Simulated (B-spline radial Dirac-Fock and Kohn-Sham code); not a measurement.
**Binding energies of Ac⁸⁸⁺**

System: actinium as Ac⁸⁸⁺ in the configuration 1s1; nuclear rms radius 5.6697 fm (A = 227).

Level of theory: multi-electron Dirac-Fock with separately optimised hole states, Breit and Lamb-shift corrections added in first order; a radial atomic solver. No correlation. Energies are counted from the vacuum level.

All terms are in eV, carry their sign (relaxation lowers the binding energy) and add up to the binding energy; ⟨r⟩ is the mean radius of the orbital in the initial state.

| subshell | −ε (Koopmans) | relaxation | Breit | self-energy | vacuum polarisation | binding energy | ⟨r⟩ (bohr) |
| --- | --- | --- | --- | --- | --- | --- | --- |
| K (1s) | 122299.0 | 0.00 | 0.00 | -310.89 | 74.06 | 122062.2 | 0.014 |

For the deepest level, K (1s), the Breit terms make up 0.000 % of the binding energy, QED -0.194 % and orbital relaxation 0.000 %.

Going to the tabulated ground configuration of the next ion removes an electron from K (1s), computed at 122062.2 eV. NIST lists 122063.1 ± 2.2 eV as the ionisation energy of this species (theoretical), +0.91 eV from the computed value, within the stated uncertainty.
